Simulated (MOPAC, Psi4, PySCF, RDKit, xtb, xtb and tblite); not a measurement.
Two geometries of C4H10SSi3, SMILES [SiH3][SiH2][SiH2]c1cccs1, relaxed at GFN2-xTB with one dihedral held; other torsions can differ between them too.

Structure A

```
18

Si     2.0553     1.4081    -0.7907
Si     2.4370    -0.4884     0.4769
Si     0.5340    -1.6082     1.2006
C      0.9950    -3.1185     2.2119
C      0.9067    -3.3214     3.5576
C      1.4179    -4.5656     3.9840
C      1.9023    -5.3042     2.9536
S      1.7392    -4.4896     1.4494
H      3.2766     2.0819    -1.2357
H      1.2868     1.1058    -2.0008
H      1.2822     2.4067    -0.0475
H      3.2674    -0.1452     1.6459
H      3.2901    -1.4292    -0.2697
H     -0.3292    -0.8138     2.0851
H     -0.3088    -2.0843     0.0953
H      0.4782    -2.5943     4.2251
H      1.4230    -4.8941     5.0085
H      2.3442    -6.2806     2.9785
```

Structure B

```
18

Si     2.0399     1.4100    -0.7849
Si     2.4332    -0.4972     0.4674
Si     0.5359    -1.6110     1.2157
C      0.4984    -3.3625     0.5471
C      0.7005    -4.5465     1.1920
C      0.6565    -5.6748     0.3453
C      0.4259    -5.3396    -0.9493
S      0.2583    -3.6408    -1.1501
H      3.2580     2.1069    -1.2039
H      1.2878     1.1179    -2.0074
H      1.2482     2.3849    -0.0287
H      3.2691    -0.1585     1.6330
H      3.2820    -1.4324    -0.2919
H      0.4228    -1.7710     2.6714
H     -0.7051    -0.9637     0.7648
H      0.8726    -4.6053     2.2524
H      0.7891    -6.6868     0.6854
H      0.3394    -5.9817    -1.8033
```

Q: Which is lower in energy at the level PBE0-D3(BJ)/def2-SVP // GFN2-xTB run with Psi4, and by how much?

A: A is lower, by 1.05 kcal/mol (dihedral Si1–Si2–Si3–C4: 180° in A, 120° in B).

E(B) − E(A) in kcal/mol at the other levels, on the same two geometries: GFN2-xTB (xtb and tblite) -0.22; MMFF94 // GFN2-xTB (RDKit) 0.92; PBE0/def2-SVP // GFN2-xTB (Psi4) 1.16; PBE/def2-SVP // GFN2-xTB (Psi4) 1.19; PBE-D3(BJ)/def2-SVP // GFN2-xTB (Psi4) 1.08; UFF // GFN2-xTB (RDKit) 1.36; AM1, restricted, heats of formation // GFN2-xTB (MOPAC) 0.19; PM3, restricted, heats of formation // GFN2-xTB (MOPAC) 0.37; GFN1-xTB // GFN2-xTB (xtb) 0.44; restricted B3LYP/6-31G*, spherical d, density fitting // GFN2-xTB (PySCF) 1.14; restricted Hartree-Fock/6-31G*, spherical d, density fitting // GFN2-xTB (PySCF) 1.09; restricted LDA (SVWN5)/6-31G*, spherical d, density fitting // GFN2-xTB (PySCF) 1.09; restricted B3LYP/6-311+G**, spherical d, density fitting // GFN2-xTB (PySCF) 1.14.
